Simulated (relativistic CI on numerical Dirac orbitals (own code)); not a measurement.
## What each ingredient does to the levels of Th XIV

Base calculation: Dirac-Coulomb-Breit CI, separate exchange-only KLI orbitals for each configuration, model QED (radiative potential, 1s self-energy scaled to tabulated hydrogen-like ionisation energies), unscaled Slater integrals.

Configuration list (outside the closed core [Kr] 4d10 4f14): 5s²5p⁶5d⁹, 5s²5p⁶5d⁸5f, 5s²5p⁵5d¹⁰, 5s²5p⁶5d⁸6s, 5s²5p⁶5d⁸6p, 5s²5p⁶5d⁸5g, 5s5p⁶5d¹⁰, 5s²5p⁶5d⁷6s6p, 5s²5p⁵5d⁹5f, 5s²5p⁶5d⁷5f6s, 5s²5p⁶5d⁸6d, 5s²5p⁶5d⁸7s, 5s²5p⁵5d⁹5g, 5s²5p⁶5d⁸7p, 5s²5p⁶5d⁷6s², 5s²5p⁶5d⁶5f6s², 5s²5p⁶5d⁶6s²6p, 5s²5p⁶5d⁶5g6s². Double excitations out of closed p, d and f shells are left out; levels of such configurations are missing from the list, as are those of other unlisted configurations, and high levels can miss mixing partners.

The lowest level and the first level of each name with at least 55 % of one term (blank where a level has no safe partner in the second run):

| Level | Base (cm⁻¹) | Shift (cm⁻¹) |
| --- | --- | --- |
| 5s²5p⁶5d⁹ ²D5/2 | 0 | 0 |
| 5s²5p⁶5d⁹ ²D3/2 | 59264 | -212 |
| 5s²5p⁶5d⁸6s ⁴F9/2 | 526035 | +383 |
| 5s²5p⁶5d⁸6s ⁴F7/2 | 585967 | +9 |
| 5s²5p⁶5d⁸6s ⁴F5/2 | 586429 | +164 |
| 5s²5p⁶5d⁸6s ⁴P3/2 | 600260 | -1148 |
| 5s²5p⁶5d⁸6s ²P3/2 | 610068 | -2146 |
| 5s²5p⁶5d⁸6s ²G9/2 | 612539 | -2655 |
| 5s²5p⁶5d⁸6s ²G7/2 | 614405 | -2743 |
| 5s²5p⁶5d⁸6s ²P1/2 | 615783 | -2936 |
| 5s²5p⁶5d⁸6s ²S1/2 | 698326 | -5689 |
| 5s²5p⁶5d⁸5f ⁴F°9/2 | 773881 | +2456 |
| 5s²5p⁶5d⁸5f ⁴I°15/2 | 778701 | +2034 |
| 5s²5p⁶5d⁸6p ²H°9/2 | 779608 | -374 |

At this charge transitions that keep the count of f electrons are usually good to a few per cent. Terms inside the open d or f shell come out 10 to 20 % too wide with unscaled integrals. Levels and lines within the n = 5 or 6 shells can be off by up to 10 % or somewhat more, and those that change n by about 2 %, since core polarisation is missing. Levels that differ in their count of f electrons can be misplaced by several ten thousand cm⁻¹, since the correlation energy of f electrons is missing or only estimated; rates across such gaps can be off by orders of magnitude.

(1) One thing was changed in a second run, which moved the levels as shown. Which?
A. Breit term removed
B. QED terms removed
C. valence Slater integrals scaled by 0.9
D. configuration mixing switched off
E. non-relativistic limit

Answers

(1) C. Valence Slater integrals scaled by 0.9. Scaling acts on the splittings between terms and on the mixing, and leaves the fine structure of pure LS terms nearly alone; in jj coupling it moves the levels of one term differently.

LS names give the leading component of a level, which can be under half, so a name can repeat, a term be missing and a line seem to break the LS rules.

Run times: two timed runs behind this took 2.4 s of wall time each, on one thread of Arm Neoverse V1. The hosts were shared with other jobs, which can slow a run.
